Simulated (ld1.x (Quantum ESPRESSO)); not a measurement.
# PBE TM dataset for astatine (At), scalar-relativistic all-electron reference.

ld1.x (Quantum ESPRESSO) 7.5 was run on this input:

```
&input
   title='At', zed=85., rel=1, dft='PBE', iswitch=3,
   config='[Xe] 4f14 5d10 6s2 6p3.5 6d-2',
   nld=3, rlderiv=2.70, eminld=-4.0, emaxld=5.0, deld=0.02
 /
 &inputp
   pseudotype=2, tm=.true., lloc=0,
   nlcc=.true., new_core_ps=.true., rcore=0.70,
   file_pseudopw='At.UPF', file_wfcaegen='ae.wfc', file_wfcncgen='nc.wfc', file_beta='beta', file_chi='chi'
 /
3
6P  2  1   3.50   0.00  2.30  2.30  0.0
6D  3  2  -2.00  -0.10  2.50  2.50  0.0
6S  1  0   2.00   0.00  1.50  1.50  0.0
 &test
   configts(1)='6s2 6p3.5'
 /
```

Command:

```bash
ld1.x < At.in > At.out
```

The program printed (shortened: banner, matrices, multipoles, cross overlaps and the repeated all-electron block are left out):

```
Program LD1 v.7.5
     --------------------------- All-electron run ----------------------------

     At
     scalar relativistic calculation

     atomic number is 85.00
     dft =PBE   lsd =0 sic =0 latt =0  beta=0.20 tr2=1.0E-14
     Exchange-correlation= PBE
                           (   1   4   3   4   0   0   0)
     mesh =1285 r(mesh) = 100.21809 a.u. xmin = -7.00 dx = 0.01250
     1 Ry =  13.60569312 eV, c = 137.03599908

     n l     nl                  e(Ry)          e(Ha)          e(eV)
     1 0     1S 1( 2.00)     -7052.8505     -3526.4253    -95958.9201
     2 0     2S 1( 2.00)     -1279.4318      -639.7159    -17407.5566
     2 1     2P 1( 6.00)     -1087.8914      -543.9457    -14801.5165
     3 0     3S 1( 2.00)      -312.9449      -156.4724     -4257.8317
     3 1     3P 1( 6.00)      -258.6252      -129.3126     -3518.7748
     4 0     4S 1( 2.00)       -74.4958       -37.2479     -1013.5667
     4 1     4P 1( 6.00)       -56.7134       -28.3567      -771.6257
     3 2     3D 1(10.00)      -205.8695      -102.9348     -2800.9975
     5 0     5S 1( 2.00)       -14.7349        -7.3674      -200.4784
     5 1     5P 1( 6.00)        -9.6113        -4.8057      -130.7690
     4 2     4D 1(10.00)       -36.9474       -18.4737      -502.6943
     4 3     4F 1(14.00)       -15.3241        -7.6621      -208.4954
     5 2     5D 1(10.00)        -3.9319        -1.9659       -53.4959
     6 0     6S 1( 2.00)        -2.3857        -1.1928       -32.4585
     6 1     6P 1( 3.50)        -1.3732        -0.6866       -18.6827

     final scf error:  7.8E-16 reached in  26 iterations

     Etot =  -45734.481847 Ry,  -22867.240924 Ha, -622249.325150 eV

     Ekin =   52287.178814 Ry,   26143.589407 Ha,  711403.309209 eV
     Encl = -114551.043174 Ry,  -57275.521587 Ha,-1558546.340351 eV
     Eh   =   17350.789240 Ry,    8675.394620 Ha,  236069.513839 eV
     Exc  =    -821.406726 Ry,    -410.703363 Ha,  -11175.807848 eV

     normalization and overlap integrals

     s(1S/1S) =  1.000000  <r> =   0.0153  <r2> =    0.0003  r(max) =   0.0093
     s(2S/2S) =  1.000000  <r> =   0.0643  <r2> =    0.0049  r(max) =   0.0541
     s(2P/2P) =  1.000000  <r> =   0.0588  <r2> =    0.0042  r(max) =   0.0454
     s(3S/3S) =  1.000000  <r> =   0.1659  <r2> =    0.0315  r(max) =   0.1526
     s(3P/3P) =  1.000000  <r> =   0.1685  <r2> =    0.0329  r(max) =   0.1545
     s(4S/4S) =  1.000000  <r> =   0.3632  <r2> =    0.1488  r(max) =   0.3438
     s(4P/4P) =  1.000000  <r> =   0.3884  <r2> =    0.1713  r(max) =   0.3614
     s(3D/3D) =  1.000000  <r> =   0.1528  <r2> =    0.0273  r(max) =   0.1249
     s(5S/5S) =  1.000000  <r> =   0.7884  <r2> =    0.6955  r(max) =   0.7370
     s(5P/5P) =  1.000000  <r> =   0.8948  <r2> =    0.9006  r(max) =   0.8248
     s(4D/4D) =  1.000000  <r> =   0.4064  <r2> =    0.1903  r(max) =   0.3706
     s(4F/4F) =  1.000000  <r> =   0.4177  <r2> =    0.2071  r(max) =   0.3270
     s(5D/5D) =  1.000000  <r> =   1.1193  <r2> =    1.4368  r(max) =   0.9703
     s(6S/6S) =  1.000000  <r> =   1.9027  <r2> =    4.0582  r(max) =   1.7029
     s(6P/6P) =  1.000000  <r> =   2.4120  <r2> =    6.5642  r(max) =   2.1061

     ------------------------ End of All-electron run ------------------------

     --------------------- Generating NC pseudopotential ---------------------

      Generating local pot.: lloc=0, matching radius rcloc =   1.5000

      Computing core charge for nlcc:

       r > 0.70 : true rho core
      Core charge pseudized with two Bessel functions
      Integrated core pseudo-charge :  35.74

      Wfc   6P  rcut= 2.299  Using Troullier-Martins method

      Wfc   6D  rcut= 2.478  Using Troullier-Martins method

     ------------------- End of pseudopotential generation -------------------

     Computing logarithmic derivative in   2.68752
     Computing logarithmic derivative in   2.68752
     Computing the partial wave expansion
       no projector for channel:   0
     R is outside the sphere for l=    1 j= 0.00
     R is outside the sphere for l=    2 j= 0.00

     ---------------------- Testing the pseudopotential ----------------------

     At
     scalar relativistic calculation

     atomic number is 85.00   valence charge is  7.00
     dft =PBE   lsd =0 sic =0 latt =0  beta=0.20 tr2=1.0E-14
     mesh =1285 r(mesh) = 100.21809 xmin = -7.00 dx = 0.01250

     n l     nl             e AE (Ry)        e PS (Ry)    De AE-PS (Ry)
     1 0     6S   1( 2.00)       -2.38565       -2.38565        0.00000
     2 1     6P   1( 3.50)       -1.37315       -1.37315        0.00000

     eps = 1.1E-15  iter = 12

     Etot =  -45734.481847 Ry,  -22867.240924 Ha, -622249.325150 eV
     Etotps =  -130.168754 Ry,     -65.084377 Ha,   -1771.036117 eV

     Ekin =       5.169298 Ry,       2.584649 Ha,      70.331886 eV
     Encl =     -34.499347 Ry,     -17.249674 Ha,    -469.387528 eV
     Ehrt =      12.183374 Ry,       6.091687 Ha,     165.763249 eV
     Ecxc =    -113.900330 Ry,     -56.950165 Ha,   -1549.692933 eV
     (Ecc =    -109.038312 Ry,     -54.519156 Ha,   -1483.541812 eV)
     Epseu=       0.878251 Ry,       0.439125 Ha,      11.949209 eV

     ---------------------- End of pseudopotential test ----------------------
```

Generation and configuration tests took about 2.8 s on one core of a shared server CPU.
